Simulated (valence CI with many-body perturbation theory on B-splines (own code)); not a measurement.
# Missing levels of Og CIV

Calculated by relativistic CI+MBPT: five valence electrons over a frozen Dirac-Fock core [Ne], a basis of 11 s, 11 p, 10 d, 8 f, 5 g, 2 h functions for each j, with the one-electron correlation potential Σ1, the two-electron term Σ2, the three-electron term Σ3, Breit, model QED; selected CI, second order for the rest, scaled by the run's own slope (own B-spline code, finite nucleus).

No measured spectrum was set against this ion. As an estimate, large intervals hold to a few tenths of a per cent, small ones and those within an open d or f shell to about a per cent. Among the levels kept, up to 4400 cm⁻¹ of a level comes from second order outside the variational space, and about a tenth of that is noise between levels of different J, which matters for small intervals. The start configuration was taken from a lighter ion of the sequence.

```tsv
Level	E (× 10³ cm⁻¹)
(3s^2 3p1/2^2 3p3/2) J=3/2	0.00
(3s^2 3p1/2^2 3d3/2) J=3/2	3427.7
(3s^2 3p1/2^2 3d5/2) J=5/2	9189.9
(3s^2 3p1/2 3p3/2^2) J=3/2	32622
(3s^2 3p1/2 3p3/2^2) J=5/2	32749
(3s^2 3p1/2 3p3/2^2) J=1/2	32997
(3s 3p1/2^2 3p3/2^2) J=5/2	?
(3s 3p1/2^2 3p3/2^2) J=3/2	35732
(3s 3p1/2^2 3p3/2^2) J=1/2	35805
(3s^2 3p1/2 3p3/2 3d3/2) J=5/2 [a]	?
(3s^2 3p1/2 3p3/2 3d3/2) J=3/2 [a]	36017
(3s^2 3p1/2 3p3/2 3d3/2) J=1/2 [a]	?
(3s^2 3p1/2 3p3/2 3d3/2) J=7/2	?
(3s^2 3p1/2 3p3/2 3d3/2) J=5/2 [b]	36640
(3s^2 3p1/2 3p3/2 3d3/2) J=1/2 [b]	36837
(3s^2 3p1/2 3p3/2 3d3/2) J=3/2 [b]	36873
(3s 3p1/2^2 3p3/2 3d3/2) J=5/2 [a]	?
(3s 3p1/2^2 3p3/2 3d3/2) J=3/2 [a]	38731
(3s 3p1/2^2 3p3/2 3d3/2) J=1/2 [a]	38784
(3s 3p1/2^2 3p3/2 3d3/2) J=7/2	?
```

Levels are named by their leading jj configuration (3d3/2^4 stands for four electrons in 3d with j = 3/2), which in mixed levels can hold well under half, so a name can repeat and another be missing. Letters in brackets count levels of one name in rising energy.

(1) The levels stand in rising order. What does the calculation give for the missing energies?

Answers

(1) (3s 3p1/2^2 3p3/2^2) J=5/2 35349; (3s^2 3p1/2 3p3/2 3d3/2) J=5/2 [a] 35941; (3s^2 3p1/2 3p3/2 3d3/2) J=1/2 [a] 36023; (3s^2 3p1/2 3p3/2 3d3/2) J=7/2 36091; (3s 3p1/2^2 3p3/2 3d3/2) J=5/2 [a] 38709; (3s 3p1/2^2 3p3/2 3d3/2) J=7/2 38873.

The calculation behind this needed 3 min of wall time on one thread of Arm Neoverse V1. The host was shared with other jobs, which can slow a run.
